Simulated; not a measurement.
Ra68+, configuration [Ar] 3d2 (the NIST ground configuration). All-electron calculation, Dirac Kohn-Sham, BLYP, spin-unpolarised, spherical densities, finite nucleus; open shells fill j = l - 1/2 first; Fermi nuclear charge, rms radius 5.7211 fm. Program: a radial shooting solver on a logarithmic mesh with Libxc functionals. Some entries of the table are withheld. Estimate them.

| orbital | occ. | eigenvalue (hartree) | <r^2> (bohr^2) | <1/r> (bohr^-1) |
|---|---|---|---|---|
| 1s1/2 | 2 | -4017.908 | 0.0002963 | 113.4 |
| 2s1/2 | 2 | -895.2521 | (1) | (2) |
| 2p1/2 | 2 | -871.4860 | 0.003009 | 28.54 |
| 2p3/2 | 4 | -756.9672 | 0.004138 | 21.80 |
| 3s1/2 | 2 | -345.8536 | (3) | 11.09 |
| 3p1/2 | 2 | -336.4645 | (4) | 11.00 |
| 3p3/2 | 4 | -306.8053 | (5) | 9.182 |
| 3d3/2 | 2 | (6) | 0.02013 | 9.044 |
| 3d5/2 | 0 | (7) | 0.02139 | 8.660 |

Answer. 
(1) 2s1/2 <r^2> (bohr^2): 0.004336
(2) 2s1/2 <1/r> (bohr^-1): 28.62
(3) 3s1/2 <r^2> (bohr^2): 0.02558
(4) 3p1/2 <r^2> (bohr^2): 0.02275
(5) 3p3/2 <r^2> (bohr^2): 0.02760
(6) 3d3/2 eigenvalue (hartree): -293.8252
(7) 3d5/2 eigenvalue (hartree): -287.3093

Run time: the calculation behind this took 0.05 s of wall time on one thread (processor not recorded).
